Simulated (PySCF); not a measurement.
## Correlation energy of Hs⁸¹⁺ (hassium, charge +81)

Starting occupation: [Ar] 3d9, 3d3/2 with m_j = -3/2, -1/2, +1/2, +3/2, 3d5/2 with m_j = -3/2, -1/2, +1/2, +3/2, +5/2. Computed with PySCF 2.14 in an even-tempered Gaussian basis (14 s from 34 bohr⁻², ratio 2.8; 13 p from 44 bohr⁻², ratio 2.8; 8 d from 44 bohr⁻², ratio 2.8; 3 f from 150 bohr⁻², ratio 3), with X2C-1e with screened-nucleus spin-orbit coupling, Gaussian nucleus. Frozen: [Ne]; 17 electrons correlated; the 58 highest virtual spinors left out.

MP2 pair energies summed by pair of shells (mhartree):

```tsv
pair	energy	share (%)
3d3/2-3d5/2	-155.64	23.9
3d5/2-3d5/2	-88.29	13.5
3d5/2-3p3/2	-80.37	12.3
3d3/2-3p3/2	-61.00	9.3
3d3/2-3d3/2	-58.26	8.9
3p1/2-3p3/2	-30.59	4.7
3p3/2-3p3/2	-29.45	4.5
3d5/2-3p1/2	-29.05	4.5
3d5/2-3s1/2	-27.39	4.2
3d3/2-3p1/2	-23.06	3.5
3d3/2-3s1/2	-22.87	3.5
3p3/2-3s1/2	-20.97	3.2
3p1/2-3s1/2	-12.27	1.9
3p1/2-3p1/2	-7.64	1.2
3s1/2-3s1/2	-5.61	0.9
```

Total MP2 correlation energy: -652.45 mhartree.

At this charge the one-electron X2C treatment keeps the bare 1/r₁₂, with no two-electron picture change or Breit term. The effect here is smaller than on the frozen 1s shell.
